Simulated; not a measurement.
The same ligand exchange along the group B, Al, Ga, In.

Computed with an electronic-structure code on PBE0-D4/def2-TZVP structures; ΔE is electronic, products minus reactants. CCSD(T)/CBS is the MP2 limit (def2-TZVPP, def2-QZVPP) plus CCSD(T) − MP2 in def2-TZVPP, frozen cores. This one scheme is used for every species. Elements past krypton have def2 core potentials. For Br, Ga, In outer-core shells are correlated without core-valence functions, which leaves a few kJ/mol of doubt a bond. Scalar relativity is left out up to krypton. One conformer a species, not always the lowest.

```csv
reaction,CCSD(T)/CBS(def2) (kJ/mol)
`ClB(Cl)Br` + `N=C=O` → `O=C=NB(Cl)Cl` + HBr,-28
`[Cl][Al]([Cl])[Br]` + `N=C=O` → `O=C=[N][Al]([Cl])[Cl]` + HBr,18
`[Cl][Ga]([Cl])[Br]` + `N=C=O` → `O=C=[N][Ga]([Cl])[Cl]` + HBr,?
`[Cl][In]([Cl])[Br]` + `N=C=O` → `O=C=[N][In]([Cl])[Cl]` + HBr,71
```

Q: Fill in the missing values. (An estimate is asked.)

A: the program gave: `[Cl][Ga]([Cl])[Br]` + `N=C=O` → `O=C=[N][Ga]([Cl])[Cl]` + HBr: +46.5 kJ/mol.

Largest T1 diagnostic: 0.018, for `N=C=O`.

Wall times of runs on species here (2 to 6 atoms): PBE0-D4/def2-TZVPP single point (10 runs), 0.5 to 8 s each; PBE0-D4/def2-TZVP vibrational analysis (10 runs), 3.5 s to 3.5 min each. They ran on 2 to 4 threads of AMD EPYC 7R13 or Arm Neoverse V2 (where recorded). Some hosts were shared, so the times are rough. The program was a development build.
